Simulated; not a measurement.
Reaction: GeH2BrF (SMILES [F][GeH2][Br]) → GeHBrF (SMILES [F][GeH][Br], doublet) + H (doublet) (the Ge-H bond breaks)
Each species at its own B3LYP-D3(BJ)/def2-TZVP minimum.

Quantity: bond dissociation energy (electronic), in kJ/mol. UHF or UKS for unpaired electrons; spin-orbit terms are left out. Cores are frozen in correlated methods (noble-gas shells, and filled d and f shells in the p block). No relativity. CBS(X,Y): correlation extrapolated as X^-3, Hartree-Fock from the larger set. A bracket is a step between two methods taken in the basis named. Where a partner has so few electrons that a lower coupled-cluster level is exact, that level stands in. Spin-orbit terms reach several kcal/mol for free Br and I atoms, but none is set free here: Br stays bound on both sides.

CCSD(T)/CBS(cc-pVTZ,cc-pVQZ) + [CCSDT(Q) - CCSD(T)]/cc-pVDZ gives 369.4 kJ/mol.

Q: What does PBE/def2-TZVPD give here, and how do the other levels compare?

A: PBE gives 335.1 kJ/mol, 34.3 kJ/mol below it. Differences of the others: r2SCAN/def2-TZVPD -22.0; B3LYP/def2-TZVPD -19.6; PBE0/def2-TZVPD -22.2; wB97M-V/def2-TZVPD -9.6; CCSD(T)/CBS(cc-pVTZ,cc-pVQZ) 0.6 kJ/mol.
